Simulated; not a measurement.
Correlation energies from several functionals, in hartree. Species: Ir59+ [Ar]; K [Ar] 4s1; Tc [Kr] 4d5 5s2. Calculated with a radial shooting solver on a logarithmic mesh with Libxc functionals: non-relativistic Kohn-Sham, PBE, spin-polarised, spherical densities, point nucleus. Every spin shell is full or empty, so the densities are truly spherical. Functionals are evaluated on that one density, not self-consistently.

functional     Ir59+         K       Tc
PW92         -2.3712   -1.4889  -3.9374
Wigner       -1.0035  -0.94762  -2.1822
Chachiyo     -2.3583   -1.4628  -3.8782
PBE         -0.90316  -0.73101  -2.1461
PBEsol       -1.0648  -0.84921  -2.4443
LYP         -0.95456  -0.78142  -2.0792
OP (B88)    -0.96484  -0.75287  -2.0034
TPSS        -0.90862  -0.73380  -2.1482
revTPSS     -0.91714  -0.75114  -2.1790
SCAN        -0.91069  -0.72230  -2.1605
r2SCAN      -0.91877  -0.72931  -2.1775

Time and hardware: 3 timed runs behind this took 0.17 to 0.3 s of wall time each, on one thread (processor not recorded).
